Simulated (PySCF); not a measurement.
Start geometry of `[H][Au]<-[n]1ccc[nH]1` (Au(pzH)H) from GFN2-xTB (Å):
```
atom  x, y, z in Å
Au1   -0.016   -0.011   -2.721
N2    -0.070    0.058   -0.619
C3    -0.826    0.771    0.219
C4    -0.329    0.436    1.547
C5     0.530   -0.560    1.399
N6     0.720   -0.708    0.104
H7    -1.450    1.492   -0.099
H8    -0.791    0.847    2.446
H9     1.078   -1.077    2.225
H10    1.359   -1.364   -0.318
H11   -0.105    0.031   -4.153
```

What comes out of this run: PySCF 2.14.0, PBE0-D3(BJ)/def2-SVP geometry optimisation, gas phase, def2 core potentials past Kr?

```
atom  x, y, z in Å
Au1   -0.0575    0.0155   -2.7444
N2    -0.0623    0.0631   -0.5994
C3    -0.7642    0.7879    0.2667
C4    -0.4160    0.4452    1.5850
C5     0.5498   -0.5362    1.4502
N6     0.7227   -0.7274    0.1287
H7    -1.4858    1.5170   -0.0956
H8    -0.8101    0.8588    2.5092
H9     1.1157   -1.1026    2.1863
H10    1.3465   -1.3715   -0.3426
H11   -0.0407   -0.0353   -4.3133
```

The energy falls by 74.6 kJ/mol over 9 energy and gradient evaluations, the largest force component goes from 0.0926 to 4.3e-04 Eh/bohr, and the atoms move by 0.079 Å rms after alignment. The bond that changes most is Au1–H11 (ends: gold bonded to N and H; hydrogen on gold), which lengthens by 0.135 Å. Bonds longer at the end by more than 0.005 Å: 6 of 11; shorter: 2. Among the angles that change most is C3–C4–H8, from 121.3° to 127.9°. Among the dihedrals that turn most is H7–C3–C4–H8, from 14° to 0°. Rotational constants go from 9698, 861.9, 791.8 to 9549, 832.7, 765.9 MHz. The orientation of the end geometry is arbitrary; only internal coordinates are fixed.

The run used 127 basis functions and 68 SCF cycles in all.

PBE0-D3(BJ)/def2-SVP frequencies: not computed here.

Run time: the PBE0-D3(BJ)/def2-SVP geometry optimisation behind this (11 atoms in its input) took 47 s (wall time) on one thread of Intel Xeon 6975P-C, with a peak memory of 0.48 GiB. The host was shared with other jobs, which can slow a run.
